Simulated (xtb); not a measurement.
xtb input:

```bash
xtb mol.xyz --gfn 2 --sp --chrg 1 --uhf 0
```
mol.xyz:
```
4

F     -1.12166388    -0.97894471     0.01107268
C     -0.37832909     0.02860251     0.00230053
F     -0.96179234     1.13645859     0.00159634
Cl     1.23653415    -0.09348471    -0.00751908
```

What final total energy does it print?

-15.56527 Eh (GFN2-xTB).
